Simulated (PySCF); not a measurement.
## Vertical ionisation of several complexes

Computed with PySCF 2.14.0, PBE0, def2-SVP on the ligands and scalar-relativistic core potentials on the metal (def2; Stuttgart 1997 for actinides; CRENBL for Ra), no spin-orbit coupling, vacuum. One electron is taken off at the relaxed geometry; the lower of the one or two spin states computed is given. Charges are Mulliken's.

```
    compound    state  point group  M–first ligand (Å)  ionisation energy (eV)  −ε(HOMO) (eV)  state after  change of charge on M (e)  spin on M after (e)
  [Pb(CN)3]−  singlet          C3v               2.342                    5.71           3.84      doublet                       0.40                 0.39
[PbH3(H2O)]−  singlet           Cs               1.872                    2.94           0.89      doublet                       0.48                 0.55
    [YbOCl]−  singlet           Cs               1.894                    1.10          -0.25      doublet                       0.72                 0.47
  [RaO(OH)]−  singlet           Cs               2.220                    0.80          -0.19      doublet                       0.77                 0.05
     [NoSF]−  singlet           Cs               2.475                    1.76           0.12      doublet                       0.62                 0.03
```

(1) What follows for compound [BiF4]−, state singlet, point group Td, M–first ligand (Å) 2.142?

One start shape was tried for each compound. Distances are means of the shortest metal–ligand contacts. Small gap, closed shell not tested for a spin-broken solution: [YbOCl]−, [RaO(OH)]−, [NoSF]−. Open shells may have lower solutions than those found. Where the spin on M lies well between 0 and 1 the hole is shared, which such functionals overdo.

Answers

(1) ionisation energy (eV): 4.55, −ε(HOMO) (eV): 2.23, state after: doublet, change of charge on M (e): 0.27, spin on M after (e): 0.02.

Timing: 18 timed runs behind this (inputs of 3 to 7 atoms) needed 1.1 to 66 s of wall time each (median 8.1 s), on 2 threads of various Arm Neoverse and Intel Xeon processors. The hosts were shared with other jobs, which can slow a run.
